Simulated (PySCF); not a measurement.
# Two-dimensional NMR puzzle

Compound of formula C7H9N. Correlations simulated from computed shifts and the bond graph:

HSQC (one-bond C–H):
```csv
δH,δC
5.56,95.1
5.19,96.1
2.89,29.1
1.84,18.4
1.45,22.6
```

COSY cross peaks (H two or three bonds apart, from the bond graph; peaks can be absent where the dihedral angle is near 90°):
```csv
δH,δH
5.56,1.84
5.19,2.89
2.89,1.45
```

HMBC (two and three bonds, from the bond graph):
```csv
δH,δC
5.56,"217.0, 96.1, 18.4"
5.19,"217.0, 125.9, 95.1, 29.1, 22.6"
2.89,"217.0, 125.9, 96.1, 22.6"
1.84,"217.0, 95.1"
1.45,"125.9, 96.1, 29.1"
```

Carbons without hydrogens: δ 217.0, 125.9.

Computational details: shieldings: GIAO PBE0/pcSseg-1, coordinates at the GFN2-xTB level, in PySCF 2.14 (non-relativistic Hamiltonian, averaged over atoms made equivalent by symmetry, fast rotation or ring inversion, no solvent model, a single conformation).

Chemical shifts δ = σref − σ; $^{1}$H, $^{13}$C against TMS, all at this level.

Exchangeable hydrogens are left out of these lists.

**Question.** Assemble the structure.

**Answer.** `CC=C=C[C@H](C)C#N`.

Mapped SMILES: `[CH3:1][CH:2]=[C:3]=[CH:4][C@H:5]([CH3:6])[C:7]#[N:8]`. Each H is labelled by its parent atom.

1. δC 217.0 is C3, a central carbon of an allene.
2. δC 125.9 is C7, a nitrile carbon.
3. δC 96.1 is C4, a terminal carbon of a cumulated C=C=C unit (δH 5.19).
4. δC 95.1 is C2, a terminal carbon of a cumulated C=C=C unit (δH 5.56).
5. δC 29.1 is C5, an allylic sp3 CH (δH 2.89).
6. δC 22.6 is C6, a methyl carbon (δH 1.45).
7. δC 18.4 is C1, an allylic methyl carbon (δH 1.84).
8. HMBC from δH 5.56 reaches the proton-free carbon C3.
9. HMBC from δH 5.19 reaches the proton-free carbons C3, C7.
10. HMBC from δH 2.89 reaches the proton-free carbons C3, C7.
11. HMBC from δH 1.84 reaches the proton-free carbon C3.
12. COSY links 5.56–1.84, 5.19–2.89, 2.89–1.45.

The shifts were computed for this structure.

Shifts are as computed. Against solution values, carbons near 30 ppm lie about +3 ppm off and those near 130 ppm about +5 ppm. Of 1211 compounds with measured shifts, 218 miss one by over three times the rms of a fit or turn the order of signals round; such compounds aren't used in these exercises.

Timing: the PBE0/pcSseg-1 NMR shielding run behind this (17 atoms in its input) took 99 s of wall time on one thread (processor not recorded).
